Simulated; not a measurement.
Consider the substitution at a C–C bond: `CCCCCCCCC` + `[OH][Ga]([Br])[O][SiH3]` → `C[O][Ga]([Br])[O][SiH3]` + `CCCCCCCC`.

Calculated with an electronic-structure code (gas phase, PBE0-D4/def2-TZVP geometries, no zero-point term in ΔE). CCSD(T)/CBS is the MP2 limit (def2-TZVPP, def2-QZVPP) plus CCSD(T) − MP2 in def2-TZVPP, frozen cores. DFT in def2-TZVPP. For Br, Ga outer-core shells are correlated without core-valence functions, which leaves a few kJ/mol of doubt a bond. Scalar relativity is left out up to krypton. Each species was taken in one conformer, which may not be the lowest.

Is it downhill or uphill in electronic energy at CCSD(T)/CBS, and by how much? (Best estimate.)

The calculation gave: Uphill: ΔE = +0.61 eV.

What do these levels give: revPBE-D4, r2SCAN0-D4, BHLYP, RPA@PBE/def2-TZVPP, CCSD(T)/def2-TZVPP, SCS-MP2/def2-QZVPP? (Best estimate.)

The calculation gave: revPBE-D4 0.56, r2SCAN0-D4 0.59, BHLYP 0.48, RPA@PBE/def2-TZVPP 0.54, CCSD(T)/def2-TZVPP 0.60, SCS-MP2/def2-QZVPP 0.60 eV.

Largest T1 diagnostic among the species: 0.012.

In def2-TZVPP, CCSD(T) changes the Hartree–Fock value by +0.18 eV (the triples alone add +0.01 eV) and MP2 changes it by +0.24 eV. The D4 term adds +0.06 eV with B3LYP and +0.04 eV with PBE0; it sums over pairs of atoms, weighted by their polarisabilities, and B3LYP, whose exchange is more repulsive, gets the larger term. From BLYP to BHLYP (50 % exact exchange), in def2-TZVPP and without D4, ΔE moves by +0.07 eV.

B3LYP here is the variant with VWN-RPA as its local correlation; programs differ in this.

Wall-clock times of runs on species here (9 to 29 atoms): PBE-D4/def2-TZVPP single point (4 runs), 2.2 to 8 s each on 2 to 6 threads, plus one NVIDIA H100 GPU for 3 of the runs; PBE0-D4/def2-TZVP vibrational analysis, 56 s on one NVIDIA H100 GPU, with 2 threads. The processor was AMD EPYC 7R13 (where recorded). Some hosts and some GPUs were shared, so the times are rough. The program was a development build.
